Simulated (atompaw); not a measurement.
**Pseudopotential generation for lead: PAW (atompaw), PBE, scalar-relativistic.**

```json
{"Element": "Pb (Z = 82)", "Generator": "atompaw 4.2.0.5", "Type": "PAW", "Functional": "PBE", "Relativity": "scalar-relativistic", "Frozen core": "[Kr] 4d10 4f14", "Valence charge": "22", "Reference configuration": "5s2 5p6 5d10 6s2 6p2", "Partial waves": "5s (bound); 6s (bound); 5p (bound); 6p (bound); 5d (bound); 5d channel at -0.95 Ry", "Local potential": "bessel scheme, radius 1.90 bohr", "Core correction": "smooth core density matched at 1.60 bohr", "Augmentation charge": "sinc compensation charge, radius 1.60 bohr; PAW radius 2.10 bohr; waves and projectors: bloechl"}
```

All-electron outer shells of the reference configuration (PBE, scalar-relativistic, ld1.x):

| shell | level (eV) | outermost node (bohr) | outermost maximum (bohr) |
| --- | --- | --- | --- |
| 4d | -402.09 | 0.19 | 0.39 |
| 5s | -144.16 | 0.45 | 0.79 |
| 4f | -132.89 | – | 0.35 |
| 5p | -85.83 | 0.49 | 0.88 |
| 5d | -21.18 | 0.52 | 1.07 |
| 6s | -12.04 | 1.01 | 1.95 |
| 6p | -3.50 | 1.18 | 2.67 |

Question: Does the generator finish with these settings?

Answer: Yes, a potential is produced.

Question: Estimate the cutoffs (Ry, on a coarse ladder) from which the occupation-weighted sum of valence levels, in a spherical-Bessel basis at the reference potential, stays within 10 and 1 mRy of its value at 400 Ry.

Answer: 50 Ry and 70 Ry.

Question: Does the potential have ghost states?

Answer: No extra level below or beside the all-electron valence levels (s, p, d, f tested).

Question: Is the overlap operator S = 1 + Σ q|β⟩⟨β| positive definite (Bessel basis up to 400 Ry)?

Answer: Yes: its lowest eigenvalue is 0.50 (s channel).

The atompaw run behind this needed 15 s of wall time on one thread (processor not recorded).
